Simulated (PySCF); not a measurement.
C3H8OSi2, SMILES CO[Si@@H]1C=C[SiH2]1. Heavy atoms are numbered as in [CH3:1][O:2][Si@@H:3]1[CH:4]=[CH:5][SiH2:6]1. Hydrogens are named by the atom that carries them.

Geometry: B3LYP-D3(BJ)/def2-SVP. The structure was generated by enumeration; whether it is a known compound was not checked. One conformer was computed; it need not be the lowest.

All values below come from r2SCAN/def2-TZVP (PySCF).

ESP charges are fitted to the potential on shells at 1.4 to 2.0 van der Waals radii. Atomic charges (e), one atom of each kind:

```tsv
atom	meta-Löwdin	Mulliken	IAO	ESP fit
C1 (CH3)	-0.11	-0.14	-0.20	-0.20
O2	-0.60	-0.39	-0.63	-0.27
Si3 (SiH)	0.75	0.42	0.87	0.34
C4 (CH)	-0.34	-0.25	-0.43	-0.25
C5 (CH)	-0.30	-0.19	-0.38	___
Si6 (SiH2)	0.33	0.16	0.44	___
H on C1	0.12	0.11	0.15	___
H on Si3	-0.12	-0.06	-0.15	-0.08
H on C4	0.12	0.10	0.15	0.14
H on C5	0.12	0.11	0.15	___
H on Si6	-0.09	-0.04	-0.11	___
```

Task: Fill in the missing entries. (Estimate from the structure and the level; the computed values follow.)

Result: 
- C5 (CH), ESP fit: -0.15
- Si6 (SiH2), ESP fit: 0.06
- H on C1, ESP fit: 0.11
- H on C5, ESP fit: 0.13
- H on Si6, ESP fit: -0.03

Task: Give the Mayer and Wiberg (Löwdin basis) orders of the bonds. (The exact figures need the calculation; the answer reports its results.)

Result: 
```json
[
 {"bond": "C1–O2", "Mayer": "0.93", "Wiberg": "1.54"},
 {"bond": "O2–Si3", "Mayer": "1.15", "Wiberg": "1.54"},
 {"bond": "Si3–C4", "Mayer": "0.94", "Wiberg": "1.08"},
 {"bond": "C4–C5", "Mayer": "1.79", "Wiberg": "2.04"},
 {"bond": "Si3–Si6", "Mayer": "0.94", "Wiberg": "1.01"},
 {"bond": "C5–Si6", "Mayer": "0.95", "Wiberg": "1.12"}
]
```
